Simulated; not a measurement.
Cost and result up the ladder for fac-V(acnac)3 (C15H24N3O3V) (46 atoms). Total charge 0; triplet. Geometry: PBE-D4/def2-SVP.

```xyz
46

V     0.1299   -0.2496    0.0302
O     1.9976   -0.2360   -0.5840
C     2.4464   -0.3146   -1.7940
C     3.8562    0.1925   -1.9890
C     1.7271   -0.8541   -2.8695
C     0.4543   -1.4893   -2.7293
C    -0.0474   -2.3336   -3.8802
N    -0.2498   -1.4002   -1.6119
H     4.2027    0.1073   -3.0357
H     3.9126    1.2538   -1.6688
H     4.5468   -0.3717   -1.3285
H     2.2262   -0.9181   -3.8464
H     0.1256   -1.8277   -4.8514
H    -1.1294   -2.5536   -3.7864
H     0.4994   -3.2999   -3.9198
H    -1.0903   -1.9920   -1.6089
O     0.5416    0.9330    1.5478
C     0.4550    2.2114    1.6687
C     0.8467    2.7619    3.0213
C     0.0337    3.0806    0.6416
C    -0.3251    2.6639   -0.6646
C    -0.7095    3.7101   -1.6890
N    -0.3308    1.3806   -1.0337
H     0.7416    3.8610    3.0853
H     0.2234    2.2883    3.8080
H     1.8980    2.4838    3.2435
H     0.0030    4.1568    0.8595
H    -0.6498    4.7365   -1.2817
H    -1.7458    3.5414   -2.0531
H    -0.0410    3.6491   -2.5743
H    -0.5899    1.2452   -2.0202
O     0.4175   -1.8440    1.2001
C    -0.2418   -2.2634    2.2139
C     0.4586   -3.2875    3.0787
C    -1.5615   -1.8590    2.5182
C    -2.3267   -1.0103    1.6845
C    -3.7874   -0.7839    2.0134
N    -1.8191   -0.4123    0.6066
H    -0.1748   -3.6573    3.9063
H     0.7806   -4.1442    2.4517
H     1.3826   -2.8403    3.4999
H    -2.0542   -2.3055    3.3921
H    -4.0949   -1.3059    2.9384
H    -4.4330   -1.1421    1.1834
H    -3.9905    0.3005    2.1397
H    -2.5140    0.1385    0.0879
```

The program on 2 threads of AMD EPYC 7R13 on a shared host and a share (18 GiB) of an NVIDIA H100 80GB HBM3. Times are rough, and most runs start from the orbitals of an earlier one. No level here is sound enough to serve as a yardstick. Binding counts from free atoms at the same level (V quartet, O triplet, C triplet, N quartet, H doublet; other spins of the atoms weren't run), without zero-point energy or a counterpoise term.

The 6-31G sets use Cartesian d functions. B3LYP takes the VWN-RPA correlation. Correlated methods freeze 26 core orbitals; core or outer-core shells of V are correlated, in sets that lack core-valence functions. The rows differ in basis, and correlated rows in double-zeta sets carry the largest basis error. Single mean-field runs in def2-SVP, def2-TZVP are fitted with def2-universal-jkfit.

Correlated methods converge slowly with the basis, most of all in double-zeta sets.

```
                         level  functions  wall time
                      HF/6-31G        266      5.5 s
              PBE0-D4/def2-SVP        445      9.1 s
                  MP2/def2-SVP        445       11 s
                B3LYP-D4/6-31G        266       12 s
                  HF/def2-TZVP        840       19 s
B97M-V/def2-TZVP (with forces)        840       19 s
```

**Question.** Estimate what each level gives for the binding energy per atom (eV).

**Answer.** 
```json
{"level": "HF/6-31G", "binding energy per atom (eV)": "3.05"}
{"level": "PBE0-D4/def2-SVP", "binding energy per atom (eV)": "4.67"}
{"level": "MP2/def2-SVP", "binding energy per atom (eV)": "4.43"}
{"level": "B3LYP-D4/6-31G", "binding energy per atom (eV)": "4.47"}
{"level": "HF/def2-TZVP", "binding energy per atom (eV)": "3.24"}
{"level": "B97M-V/def2-TZVP (with forces)", "binding energy per atom (eV)": "4.57"}
```
